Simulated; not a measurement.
Results of a calculation; reference values are marked as such.
Species: Ra. Configuration: [Xe] 4f14 5d10 6s1 6p6 7s2 6d1 (not the ground configuration). Code: a radial shooting solver on a logarithmic mesh with Libxc functionals. Model: scalar-relativistic Kohn-Sham, PBE, spin-unpolarised, spherical densities, point nucleus.

Local quantities along the radius. ELF = 1/(1 + alpha^2) is the electron localisation function; alpha = (tau - tau_W)/tau_unif compares the Pauli kinetic energy density with that of the uniform gas; -r V(r) is the screened charge that the Kohn-Sham potential presents (atomic units); s = |grad rho|/(2 (3 pi^2)^(1/3) rho^(4/3)) is the reduced gradient; r v_xc is r times the local exchange-correlation potential (hartree bohr). tau is taken from the large components.

r (bohr)    ELF    alpha  -r V(r)       s   r v_xc
0.001105  1.000  0.02225    87.39  0.8899  -0.1669
0.001546  0.999  0.02619    87.11  0.7702  -0.1965
0.002163  0.999  0.03266    86.72  0.6913  -0.2359
0.003027  0.998  0.04395    86.20  0.6469  -0.2850
0.004202  0.996  0.06468    85.49  0.6337  -0.3406
0.00588   0.988   0.1092    84.52  0.6499  -0.4009
0.008228  0.955   0.2160    83.22  0.6933  -0.4568
0.01151   0.803   0.4946    81.49  0.7390  -0.4988
0.01598   0.464    1.075    79.30  0.6860  -0.5248
0.02237   0.343    1.384    76.41  0.4310  -0.5685
0.0313    0.581   0.8487    72.81  0.2803  -0.7187
0.0438    0.743   0.5875    68.33  0.3687  -0.8639
0.0608    0.549   0.9066    63.00  0.4760  -0.9012
0.08508   0.362    1.328    56.59  0.2859  -0.9348
0.119     0.665   0.7104    49.43  0.2456   -1.183
0.1666    0.571   0.8674    41.58  0.4598   -1.210
0.2313    0.323    1.448    33.59  0.2305   -1.165
0.3236    0.704   0.6484    25.71  0.2509   -1.489
0.4528    0.519   0.9618    18.74  0.5401   -1.368
0.6337    0.382    1.271    13.20  0.3613   -1.227
0.8797    0.668   0.7044    9.051  0.4703   -1.323
1.231     0.363    1.325    5.828  0.6871   -1.104
1.723     0.470    1.063    3.737  0.5869   -1.055
2.41      0.472    1.057    2.320  0.8715  -0.9641
3.346     0.240    1.781    1.421  0.9505  -0.8154
4.682     0.522   0.9571   0.9774   1.156  -0.7904
6.552     0.476    1.049   0.5962   2.459  -0.5653
9.169     0.050    4.349   0.3897   6.725  -0.3876
12.73     0.000    53.07   0.1583   25.72  -0.1582

On this mesh the ELF has minima near r = 0.022, 0.085, 0.23, 0.54, 1.5, 3.3 bohr, which separate the shells, and maxima near 0.044 (0.74), 0.14 (0.70), 0.32 (0.70), 0.88 (0.67), 2.0 (0.57), 5.5 (0.59).

The calculation behind this took 0.26 s on one thread (processor not recorded).
